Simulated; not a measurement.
Two members of one family (Series CuX(THT)), computed with an electronic-structure code in the gas phase. The two geometries come from different levels. Binding counts from free atoms in the multiplicity of their measured ground term, without zero-point energy. Names give formal oxidation states. A dash marks a value that wasn't run or was left out as unsound. The structures are stationary points that may keep the symmetry of their start.

First: Cu(THT)(CN) (singlet, charge 0, PBE-D4/def2-SVP geometry).

Cartesian coordinates in Å:
```
Cu -0.5201 2.2875 0.0881
S -0.7044 0.5710 -1.3020
C -1.4052 -0.7096 -0.1222
C -0.2533 -1.6667 0.2101
C 1.0548 -0.8673 0.1520
C 1.0249 -0.1045 -1.1693
H -2.2577 -1.2032 -0.6289
H -1.7815 -0.1688 0.7666
H -0.4147 -2.1357 1.2020
H -0.2190 -2.4864 -0.5393
H 1.1057 -0.1457 0.9957
H 1.9480 -1.5227 0.2145
H 1.7296 0.7464 -1.2249
H 1.1884 -0.7691 -2.0426
C -0.3167 3.6567 1.3034
N -0.1789 4.5179 2.0968
```

```tsv
level	HOMO (eV)	LUMO (eV)	gap (eV)	vertical triplet (eV)	binding per atom (eV)
PBE-D4/def2-SVP	-5.49	-1.63	3.86	–	4.39
PBE-D4/def2-TZVP	-5.82	-1.99	3.83	4.40	4.33
r2SCAN-D4/def2-TZVP	-5.91	-1.79	4.12	4.40	4.21
B3LYP-D4/6-31G	-6.01	-0.94	5.07	–	4.12
PBE0-D4/def2-SVP	-6.95	-0.65	6.30	–	4.28
```

Metal–donor distances: 1 × S 2.22 Å, 1 × C 1.84 Å.

Second: Cu(THT)(NH2) (singlet, charge 0, PBE0-D4/def2-SVP geometry).

```xyz
17

Cu    1.001    1.813   -0.610
S    -0.030    0.967    1.152
C     0.749   -0.709    1.244
C    -0.303   -1.704    0.761
C    -1.189   -0.989   -0.252
C    -1.578    0.329    0.394
H     1.067   -0.887    2.280
H     1.639   -0.692    0.601
H     0.178   -2.600    0.338
H    -0.917   -2.038    1.614
H    -0.628   -0.789   -1.179
H    -2.079   -1.582   -0.516
H    -1.948    1.084   -0.314
H    -2.322    0.192    1.194
N     1.713    2.478   -2.152
H     2.364    1.819   -2.585
H     2.282    3.308   -1.970
```

Estimate the same table for the second.


| level | HOMO (eV) | LUMO (eV) | gap (eV) | vertical triplet (eV) | binding per atom (eV) |
| --- | --- | --- | --- | --- | --- |
| PBE-D4/def2-SVP | -3.34 | -0.73 | 2.61 | – | 3.98 |
| PBE-D4/def2-TZVP | -3.91 | -1.15 | 2.76 | 3.56 | 3.95 |
| r2SCAN-D4/def2-TZVP | -4.05 | -0.94 | 3.10 | 3.58 | 3.86 |
| B3LYP-D4/6-31G | -4.38 | -0.03 | 4.35 | – | 3.78 |
| PBE0-D4/def2-SVP | -4.53 | 0.20 | 4.73 | – | 3.90 |

Metal–donor distances: 1 × S 2.21 Å, 1 × N 1.82 Å.

Time and hardware: 22 timed runs behind this (inputs of 16 to 17 atoms) took 2.2 s to 2 min of wall time each (median 10 s), on 4 threads of Arm Neoverse V1 or Arm Neoverse V2. Of these: B3LYP-D4/6-31G single point (2 runs, 16 to 17 atoms), 2.2 to 2.8 s each; PBE-D4/def2-SVP single point (3 runs, 16 to 17 atoms), 2.4 to 7 s each; PBE0-D4/def2-TZVP single point (2 runs, 16 to 17 atoms), 8.5 to 10 s each; PBE-D4/def2-TZVP single point (6 runs, 16 to 17 atoms), 4.6 to 13 s each; r2SCAN-D4/def2-TZVP single point (4 runs, 16 to 17 atoms), 11 to 30 s each; PBE0-D4/def2-SVP relaxation (17 atoms), 2 min. This isn't a like-for-like benchmark. The hosts were shared, and the program was a development build.
